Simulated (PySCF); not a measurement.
PySCF input (TPSSh/def2-TZVPD):

```python
from pyscf import gto, scf, dft

mol = gto.M(
    atom='''
    C     1.56741911    0.19226190   -0.24238186
    C     0.25541148    0.08046390    0.08999925
    C    -0.91196046    0.43794183    0.72246319
    C    -0.97167878   -0.65593163   -0.33290280
    H     2.04624097   -0.53299267   -0.89217095
    H     2.19702805    0.97552997    0.17314871
    H    -1.42213992    1.39605464    0.69285021
    H    -1.16542224   -1.69042698   -0.02450359
    H    -1.29085491   -0.47658087   -1.37239106
    ''',
    basis='def2-tzvpd',
    charge=-1,
    spin=0,
    verbose=4,
)

mf = dft.RKS(mol, xc='tpssh').density_fit(auxbasis='def2-universal-jkfit')
mf.grids.level = 3
mf.conv_tol = 1e-9
mf.max_cycle = 100
mf.max_memory = 1500
mf.kernel()
if not mf.converged:
    mf = mf.newton()
    mf.kernel(mf.make_rdm1())
mf.analyze()
```

Output:

```
PySCF version 2.14.0

[INPUT] verbose = 4
[INPUT] num. atoms = 9
[INPUT] num. electrons = 30
[INPUT] charge = -1
[INPUT] spin (= nelec alpha-beta = 2S) = 0
[INPUT] symmetry False subgroup None
[INPUT] Mole.unit = angstrom
[INPUT] Symbol           X                Y                Z      unit          X                Y                Z       unit  Magmom
[INPUT]  1 C      1.567419110000   0.192261900000  -0.242381860000 AA    2.961992840310   0.363322335189  -0.458035332963 Bohr   0.0
[INPUT]  2 C      0.255411480000   0.080463900000   0.089999250000 AA    0.482657746270   0.152054733914   0.170073933916 Bohr   0.0
[INPUT]  3 C     -0.911960460000   0.437941830000   0.722463190000 AA   -1.723355505832   0.827590117191   1.365257564180 Bohr   0.0
[INPUT]  4 C     -0.971678780000  -0.655931630000  -0.332902800000 AA   -1.836206775252  -1.239531137140  -0.629095118101 Bohr   0.0
[INPUT]  5 H      2.046240970000  -0.532992670000  -0.892170950000 AA    3.866835018164  -1.007210172701  -1.685958751793 Bohr   0.0
[INPUT]  6 H      2.197028050000   0.975529970000   0.173148710000 AA    4.151781302487   1.843484469605   0.327203640722 Bohr   0.0
[INPUT]  7 H     -1.422139920000   1.396054640000   0.692850210000 AA   -2.687454959611   2.638160924528   1.309297142247 Bohr   0.0
[INPUT]  8 H     -1.165422240000  -1.690426980000  -0.024503590000 AA   -2.202328853077  -3.194444025776  -0.046305074169 Bohr   0.0
[INPUT]  9 H     -1.290854910000  -0.476580870000  -1.372391060000 AA   -2.439362246450  -0.900607320507  -2.593443239202 Bohr   0.0

nuclear repulsion = 101.816147061133
number of shells = 77
number of NR pGTOs = 263
number of NR cGTOs = 193
basis = def2-tzvpd
ecp = {}

******** <class 'pyscf.df.df_jk.DFRKS'> ********
method = DFRKS
initial guess = minao
damping factor = 0
level_shift factor = 0
DIIS = <class 'pyscf.scf.diis.CDIIS'>
diis_start_cycle = 1
diis_space = 8
diis_damp = 0
SCF conv_tol = 1e-09
SCF conv_tol_grad = None
SCF max_cycles = 100
direct_scf = False
XC library pyscf.dft.libxc version 7.1.2
    S. Lehtola, C. Steigemann, M. J. T. Oliveira, and M. A. L. Marques,  SoftwareX 7, 1–5 (2018)
XC functionals = tpssh
    V. N. Staroverov, G. E. Scuseria, J. Tao, and J. P. Perdew,  J. Chem. Phys. 119, 12129 (2003)
radial grids:
    Treutler-Ahlrichs [JCP 102, 346 (1995); DOI:10.1063/1.469408] (M4) radial grids

becke partition: Becke, JCP 88, 2547 (1988); DOI:10.1063/1.454033
pruning grids: <function nwchem_prune>
grids dens level: 3
symmetrized grids: False
atomic radii adjust function: <function treutler_atomic_radii_adjust>
small_rho_cutoff = 0
Set gradient conv threshold to 3.16228e-05
Initial guess from minao.
tot grids = 105512
******** <class 'pyscf.df.df.DF'> ********
auxbasis = def2-universal-jkfit
init E= -155.755987330082
  HOMO = -0.227461866279448  LUMO = -0.0596195320580577  gap/eV = 4.56722
[...]
cycle= 11 E= -155.397553455065  delta_E= -5.08e-10  |g|= 5.91e-06  |ddm|= 0.000454
  HOMO = 0.0487619738321108  LUMO = 0.154351810623972  gap/eV = 2.87325
Extra cycle  E= -155.397553455061  delta_E= 3.75e-12  |g|= 7.95e-06  |ddm|= 0.000204
converged SCF energy = -155.397553455061
**** SCF Summaries ****
Total Energy =                        -155.397553455061455
Nuclear Repulsion Energy =             101.816147061132853
One-electron Energy =                 -415.420522613877665
Two-electron Energy =                  158.206822097683329
Two-electron Coulomb Energy =          181.977478850708906
DFT Exchange-Correlation Energy =      -23.770656753025577
HOMO-LUMO gap [eV] =                     2.873245808732130
**** MO energy ****
MO #1   energy= -9.91486399124835  occ= 2
MO #2   energy= -9.90944715730528  occ= 2
MO #3   energy= -9.8817426421892   occ= 2
MO #4   energy= -9.87236906012185  occ= 2
MO #5   energy= -0.61821165721064  occ= 2
MO #6   energy= -0.471764089116707 occ= 2
MO #7   energy= -0.365661369306981 occ= 2
MO #8   energy= -0.28625399498652  occ= 2
MO #9   energy= -0.237961162358726 occ= 2
MO #10  energy= -0.213216017188103 occ= 2
MO #11  energy= -0.200327948246397 occ= 2
MO #12  energy= -0.0878366646964878 occ= 2
MO #13  energy= -0.0667932607166142 occ= 2
MO #14  energy= -0.043862096034597 occ= 2
MO #15  energy= 0.0487619738321108 occ= 2
MO #16  energy= 0.154351810623972  occ= 0
MO #17  energy= 0.170112201693518  occ= 0
MO #18  energy= 0.179909995963181  occ= 0
MO #19  energy= 0.1992350397669    occ= 0
MO #20  energy= 0.210529924977098  occ= 0
MO #21  energy= 0.221937008436871  occ= 0
MO #22  energy= 0.239316025773572  occ= 0
MO #23  energy= 0.259920220892109  occ= 0
MO #24  energy= 0.277434588656587  occ= 0
MO #25  energy= 0.286807273682835  occ= 0
MO #26  energy= 0.289784297086013  occ= 0
MO #27  energy= 0.299691321525137  occ= 0
MO #28  energy= 0.306421139979618  occ= 0
MO #29  energy= 0.327812224433616  occ= 0
MO #30  energy= 0.341048482570295  occ= 0
MO #31  energy= 0.349920761699624  occ= 0
MO #32  energy= 0.354586871123041  occ= 0
MO #33  energy= 0.371424561227616  occ= 0
MO #34  energy= 0.376465921715767  occ= 0
MO #35  energy= 0.381278866059448  occ= 0
MO #36  energy= 0.394208907448733  occ= 0
MO #37  energy= 0.403159498935801  occ= 0
MO #38  energy= 0.412237242315905  occ= 0
MO #39  energy= 0.417838531085575  occ= 0
MO #40  energy= 0.420421133666503  occ= 0
MO #41  energy= 0.440648852180694  occ= 0
MO #42  energy= 0.454039611611583  occ= 0
MO #43  energy= 0.46688997251715   occ= 0
MO #44  energy= 0.470476439678213  occ= 0
MO #45  energy= 0.472652581416995  occ= 0
MO #46  energy= 0.482851945929867  occ= 0
MO #47  energy= 0.484800578626043  occ= 0
MO #48  energy= 0.500352645473501  occ= 0
MO #49  energy= 0.505099536586722  occ= 0
MO #50  energy= 0.513527280877772  occ= 0
MO #51  energy= 0.523353183567999  occ= 0
MO #52  energy= 0.531110010808484  occ= 0
MO #53  energy= 0.541855410625262  occ= 0
MO #54  energy= 0.545594981104149  occ= 0
MO #55  energy= 0.560372626569787  occ= 0
MO #56  energy= 0.570524298768384  occ= 0
MO #57  energy= 0.593302894161003  occ= 0
MO #58  energy= 0.601631506443606  occ= 0
MO #59  energy= 0.6038437032934    occ= 0
MO #60  energy= 0.614138134474593  occ= 0
MO #61  energy= 0.627302021814202  occ= 0
MO #62  energy= 0.63852132377788   occ= 0
MO #63  energy= 0.666562766553748  occ= 0
MO #64  energy= 0.675567164382559  occ= 0
MO #65  energy= 0.683271356325797  occ= 0
MO #66  energy= 0.706734050168166  occ= 0
MO #67  energy= 0.718154478375547  occ= 0
MO #68  energy= 0.73708612252906   occ= 0
MO #69  energy= 0.78199438608523   occ= 0
MO #70  energy= 0.792687348940318  occ= 0
MO #71  energy= 0.801316465689643  occ= 0
MO #72  energy= 0.807687114121212  occ= 0
MO #73  energy= 0.814241618503578  occ= 0
MO #74  energy= 0.832867537983901  occ= 0
MO #75  energy= 0.847104737523403  occ= 0
MO #76  energy= 0.857143450325505  occ= 0
MO #77  energy= 0.874180765586559  occ= 0
MO #78  energy= 0.888666763066741  occ= 0
MO #79  energy= 0.892048898723377  occ= 0
MO #80  energy= 0.899910177503252  occ= 0
MO #81  energy= 0.908158553456698  occ= 0
MO #82  energy= 0.940923205596082  occ= 0
MO #83  energy= 0.954402917523809  occ= 0
MO #84  energy= 0.983347852512811  occ= 0
MO #85  energy= 1.01544911767179   occ= 0
MO #86  energy= 1.07570619971341   occ= 0
MO #87  energy= 1.10989225275632   occ= 0
MO #88  energy= 1.15546624943484   occ= 0
MO #89  energy= 1.16486010643798   occ= 0
MO #90  energy= 1.22129190369133   occ= 0
MO #91  energy= 1.24742579523571   occ= 0
MO #92  energy= 1.3066833919269    occ= 0
MO #93  energy= 1.32608710699305   occ= 0
MO #94  energy= 1.36171824344768   occ= 0
MO #95  energy= 1.38138384067723   occ= 0
MO #96  energy= 1.40094715151543   occ= 0
MO #97  energy= 1.42512476866919   occ= 0
MO #98  energy= 1.44902965685041   occ= 0
MO #99  energy= 1.49815967960868   occ= 0
MO #100 energy= 1.52167087942562   occ= 0
MO #101 energy= 1.55508197012164   occ= 0
MO #102 energy= 1.57116936764216   occ= 0
MO #103 energy= 1.67961101929471   occ= 0
MO #104 energy= 1.7445802909384    occ= 0
MO #105 energy= 1.79529854775918   occ= 0
MO #106 energy= 1.85467198892703   occ= 0
MO #107 energy= 1.91950082045473   occ= 0
```
